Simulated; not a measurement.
Consider the ligand exchange at the Si–C bond: `[SiH3][CH]([SiH3])[GaH2]` + `[OH][GeH2][OH]` → `[OH][GeH2][O][SiH3]` + `[SiH3][CH2][GaH2]`.

Isolated molecules relaxed with PBE0-D4/def2-TZVP; ΔE leaves out vibrations. CBS: MP2 limit from def2 TZ/QZ plus the TZ coupled-cluster correction, frozen cores. Functionals use def2-TZVPP. B3LYP here is the variant with VWN-RPA as its local correlation; programs differ in this. For Ga, Ge outer-core shells are correlated without core-valence functions, which leaves a few kJ/mol of doubt a bond. Scalar relativity is left out up to krypton. Each species was taken in one conformer, which may not be the lowest.

Task: Is it downhill or uphill in electronic energy at CCSD(T)/CBS, and by how much? (An estimate is asked.)

Result: the program gave: Downhill: ΔE = -86.4 kJ/mol.

Task: What do these levels give: r2SCAN-D4, B3LYP-D4, B3LYP, CCSD(T)/def2-TZVPP, MP2/def2-QZVPP, HF/CBS(def2)? (Best estimate.)

Result: Computed: r2SCAN-D4 -86.9, B3LYP-D4 -92.0, B3LYP -99.8, CCSD(T)/def2-TZVPP -88.6, MP2/def2-QZVPP -86.9, HF/CBS(def2) -119.5 kJ/mol.

Largest T1 diagnostic among the species: 0.013.

The D4 term adds +7.7 kJ/mol with B3LYP and +4.1 kJ/mol with PBE0; it sums over pairs of atoms, weighted by their polarisabilities, and B3LYP, whose exchange is more repulsive, gets the larger term. From PBE to PBE0 (25 % exact exchange), in def2-TZVPP and without D4, ΔE moves by −4.3 kJ/mol.

Wall-clock times of runs on species here (7 to 13 atoms): PBE0-D4/def2-TZVPP single point (4 runs), 0.8 to 5.5 s each; r2SCAN-D4/def2-TZVPP single point (4 runs), 1.4 to 8 s each; PBE0-D4/def2-TZVP relaxation (4 runs), 13 s to 2.4 min each; PBE0-D4/def2-TZVP vibrational analysis (3 runs), 27 s to 3.9 min each. They ran on 2 to 4 threads of Arm Neoverse V1 or Arm Neoverse V2 (where recorded). Some hosts were shared, and the program was a development build.
